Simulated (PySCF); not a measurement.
Does the answer move with the share of exact exchange?

C4H11AlO.
SMILES: `C=[CH][AlH2-][O+](C)C`

Torsions of this conformer, `[CH2:1]=[CH:2][AlH2-:3][O+:4]([CH3:5])[CH3:6]`: C1–C2–Al3–O4 -105°, C2–Al3–O4–C5 52°.

PySCF, pcSseg-1 basis, density fitting, gas phase, PBE0-D3(BJ)/def2-SVP geometry. One functional is left out:

```csv
functional,exact exchange (%),HOMO energy (eV),LUMO energy (eV),dipole moment (D)
B97-D,0,-5.99,-0.91,4.989
BLYP,0,-5.88,-0.88,4.930
BP86,0,-6.10,-1.15,4.940
LDA,0,-6.06,-1.33,4.884
OPBE,0,-5.95,-0.91,4.901
PBE,0,-5.99,-1.07,4.890
B97-2,21,-7.03,-0.10,5.031
PBE0,25,-7.28,-0.10,5.007
mPW1PW91,25,-7.31,-0.10,5.025
```

Predict the row of B3LYP (20 % exact exchange) by straight lines through the other rows, and check it.

```csv
property,line,computed,computed − line,"B97-2 (21 %), for comparison"
HOMO energy (eV),-7.02,-7.05,-0.03,-7.03
LUMO energy (eV),-0.25,-0.27,-0.02,-0.10
dipole moment (D),5.005,5.022,+0.017,5.031
```

Which of these properties follows the share of exact exchange most closely, and which least?

Most closely the HOMO energy, least the dipole moment; the correlations over the tabulated rows are HOMO energy -0.994, LUMO energy 0.954, dipole moment 0.829. The HOMO energy moves by -0.513 eV for every 10 %. Functionals with the same share still differ in their other parts: at 0 % BLYP and BP86 differ by 0.22 eV in it.

Cost: 10 timed runs behind this (inputs of 17 atoms) took 12 to 29 s of wall time each (median 19 s), on one thread (processor not recorded). For example: B3LYP/pcSseg-1 NMR shielding, 12 s; LDA/pcSseg-1 NMR shielding, 14 s; BLYP/pcSseg-1 NMR shielding, 19 s; PBE/pcSseg-1 NMR shielding, 19 s; B97-2/pcSseg-1 NMR shielding, 21 s; PBE0/pcSseg-1 NMR shielding, 29 s. The times give a sense of scale, and aren't a controlled comparison.
